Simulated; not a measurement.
Geometry (Å), basis cc-pVTZ:
```xyz
8

B     -0.80708     0.23356    -0.04264
N      0.70790    -0.11186     0.01264
H     -1.54210    -0.74848    -0.37385
H     -1.13051     1.32526    -0.32549
H     -1.51450    -0.44507     0.76568
H      0.92284    -1.07938     0.26505
H      1.19132     0.49176     0.68658
H      1.15305     0.07112    -0.89324
```

Output of a run of the program:

```
Functional definition: PBE
integrals: 0.14 GiB planned
801 factors; integrals over basis functions are off by at most 1.1e-3 eV
mean field: 0.48 GiB planned
mean field evaluation 1: about -2237.5400 eV, gradient 6.4e1 eV
mean field evaluation 2: about -2237.5352 eV, gradient 6.4e1 eV
mean field evaluation 4: about -2252.3742 eV, gradient 9.4e0 eV
mean field evaluation 8: about -2252.7650 eV, gradient 1.3e-1 eV
mean field evaluation 16: about -2252.7651 eV, gradient 6.9e-6 eV
mean field -2252.76511434 eV, -82.7875909729 hartree, gradient 6.9e-6 eV, S^2 0.752715; 0 other end points of the search recorded, 0 dependent functions left out
2 core orbitals not correlated
reference -2240.23401000 eV, -82.3270813822 hartree; 7, 6 occupied and 135, 136 virtual orbitals, 801 factors
Total energy: -2256.63318584 eV, -82.9297399788 hartree
```

Problem. Write an input that produces this run.

Solution. This is not unique; one that fits is 
Input:
```yaml
crystal:
  periodic: [false, false, false]
  atoms:
    - {symbol: B, position_ang: [-0.80708184, 0.23355661, -0.04263948]}
    - {symbol: N, position_ang: [0.70790059, -0.11185525, 0.01263700]}
    - {symbol: H, position_ang: [-1.54209566, -0.74848484, -0.37384746]}
    - {symbol: H, position_ang: [-1.13051212, 1.32525768, -0.32548686]}
    - {symbol: H, position_ang: [-1.51449509, -0.44506862, 0.76568210]}
    - {symbol: H, position_ang: [0.92283706, -1.07938073, 0.26504867]}
    - {symbol: H, position_ang: [1.19131778, 0.49176416, 0.68657754]}
    - {symbol: H, position_ang: [1.15305309, 0.07111606, -0.89323561]}
basis:
  gaussian:
    orbitals: cc-pVTZ
hamiltonian:
  xc: pbe
total_charge: 1
magnetization: {spin_polarized: true, initial_magnetization: 1}
correlation: {method: rpa, electrons: outside_noble_gas}
```
